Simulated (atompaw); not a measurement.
**LDA (PW92) PAW (atompaw) dataset for indium, scalar-relativistic all-electron reference.**

| Property | Result |
| --- | --- |
| Element | indium |
| Generator | atompaw 4.2.0.5 |
| Type | PAW |
| Functional | LDA (PW92) |
| Relativity | scalar-relativistic |
| Frozen core | [Kr] 4d10 |
| Valence charge | 3 |
| Reference configuration | 5s2 5p0.5 (charge +0.5) |
| Partial waves | 5s (bound): rc 2.95 bohr; 5s channel at -0.15 Ry: rc 1.95 bohr; 5p (bound): rc 2.95 bohr; 5p channel at 3.6 Ry: rc 2.95 bohr |
| Local potential | troulliermartins scheme with l = 2 at 0 Ry, radius 2.65 bohr |
| Core correction | smooth core density matched at 2.45 bohr |
| Augmentation charge | besselshape compensation charge, radius 2.55 bohr; PAW radius 2.95 bohr; waves and projectors: custom rrkj gramschmidtortho |

All-electron outer shells of the reference configuration (LDA (PW92), scalar-relativistic, ld1.x):

```json
{"shell": "4d", "level (eV)": "-22.25", "outermost node (bohr)": "0.40", "outermost maximum (bohr)": "0.94"}
{"shell": "5s", "level (eV)": "-11.72", "outermost node (bohr)": "1.02", "outermost maximum (bohr)": "2.13"}
{"shell": "5p", "level (eV)": "-5.54", "outermost node (bohr)": "1.14", "outermost maximum (bohr)": "2.71"}
```

Does the generator finish with these settings?

No. atompaw 4.2.0.5 stopped with "atompaw: The overlap operator has at least one negative eigenvalue!": the overlap operator built from these waves and projectors is not positive definite.

Cost: the atompaw run behind this lasted 1.9 s of wall time on one thread (processor not recorded).
